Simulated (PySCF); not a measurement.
C6H18GaN.
Structure used (PBE0-D3(BJ)/def2-SVP), in Å, numbered top down from 1:
```
atom  x, y, z in Å
C1     3.6366    0.1687   -0.1812
C2     2.6534   -0.6044   -1.0483
C3     1.3150   -0.8656   -0.3572
Ga4    0.3830    0.8139    0.2188
N5    -1.6929    0.1927    0.3040
C6    -2.1430   -0.1658   -1.0401
C7    -2.4659    1.3232    0.8171
C8    -1.7886   -0.9520    1.2097
H9     3.8324   -0.3594    0.7663
H10    4.6034    0.3191   -0.6870
H11    3.2444    1.1665    0.0809
H12    2.4806   -0.0408   -1.9827
H13    3.1233   -1.5567   -1.3588
H14    0.6584   -1.4346   -1.0410
H15    1.4733   -1.5142    0.5236
H16    0.2158    1.9578   -0.8764
H17    0.5076    1.2679    1.7388
H18   -2.0128    0.6943   -1.7106
H19   -3.2069   -0.4667   -1.0359
H20   -1.5388   -0.9984   -1.4240
H21   -3.5398    1.0698    0.8895
H22   -2.3421    2.1846    0.1466
H23   -2.0904    1.6026    1.8107
H24   -1.1841   -1.7824    0.8209
H25   -2.8363   -1.2886    1.3173
H26   -1.3977   -0.6704    2.1970
```

Level: PBE0/pcSseg-1 in PySCF, non-relativistic, on one gas-phase PBE0-D3(BJ)/def2-SVP geometry that isn't relaxed in the solvent. The solvent is an IEF-PCM continuum (Bondi radii, 1.10 Å for H, scaled by 1.2). The model holds no explicit solvent molecules, cavitation or dispersion. Spin–orbit coupling is left out although an atom past zinc is present.

Gas phase at PBE0/pcSseg-1: HOMO -6.68 eV, LUMO 0.75 eV, dipole 4.65 D.

What does the continuum do to the energy, the frontier levels and the dipole at PBE0/pcSseg-1 in chloroform and water?

```csv
solvent,ε,E(solvent) − E(gas) (kcal/mol),polarisation term (kcal/mol),distortion of the solute (kcal/mol),HOMO (eV),LUMO (eV),dipole (D)
chloroform,4.711,-4.52,-5.15,0.63,-6.83,0.85,5.54
water,78.36,-6.40,-7.73,1.33,-6.91,0.80,5.95
```

Polarisation term: ½ Σ q·V over the induced surface charges. Distortion: the rise of the solute's own energy as its density leaves the gas-phase optimum. From chloroform to water the lowering changes by a factor 1.41, Onsager's factor (ε − 1)/(2ε + 1) by 1.38 and ε itself by 16.6.

Which radius a makes the point-dipole formula ΔE = −[(ε − 1)/(2ε + 1)]·μ²/a³ give the value in water, with the gas-phase dipole?

μ = 1.828 au and |ΔE| = 0.01020 Eh give a = 2.88 Å; the farthest nucleus lies 4.67 Å from the centroid of the nuclei, so such a sphere wouldn't even hold the nuclei. The formula assumes a rigid point dipole at the centre of a sphere.

Give the dipole vector in the frame of the coordinates (D, pointing from negative to positive charge), gas and water.

Gas (-4.33, -1.69, 0.09), solvent (-5.40, -2.50, -0.02). Its length changes by +28 % and its direction by 4°.

Which Hirshfeld charges (PBE0/pcSseg-1) respond most in chloroform (means over atoms taken as equivalent)?

| atoms | environment | gas (e) | solvent (e) | change |
| --- | --- | --- | --- | --- |
| H16/H17 | hydrogen on gallium | -0.171 | -0.185 | -0.014 |
| H14/H15 | methylene hydrogen | +0.013 | +0.016 | +0.003 |
| H18 (×9) | methyl hydrogen | +0.050 | +0.053 | +0.003 |
| C2 | chain CH2 carbon | -0.072 | -0.074 | -0.002 |
| C1 | methyl carbon | -0.115 | -0.117 | -0.002 |
| Ga4 | gallium bonded to C, N and 2 H | +0.270 | +0.268 | -0.002 |

Which Mayer bond orders change most in chloroform?

| bond | length (Å) | gas | solvent | change |
| --- | --- | --- | --- | --- |
| Ga4–N5 | 2.169 | 0.259 | 0.297 | +0.038 |
| Ga4–H16 | 1.593 | 0.950 | 0.931 | -0.019 |
| Ga4–H17 | 1.591 | 0.950 | 0.931 | -0.019 |
| C3–Ga4 | 2.005 | 0.818 | 0.826 | +0.008 |
| N5–C6 | 1.462 | 0.919 | 0.913 | -0.006 |
| N5–C7 | 1.462 | 0.917 | 0.911 | -0.006 |
| N5–C8 | 1.463 | 0.919 | 0.913 | -0.006 |
| C2–C3 | 1.529 | 1.044 | 1.042 | -0.002 |

Timing: 3 timed runs behind this (PBE0/pcSseg-1 NMR shielding; inputs of 26 atoms) needed 1.8 to 2.3 min of wall time each, on one thread of Arm Neoverse V1. The hosts were shared with other jobs.
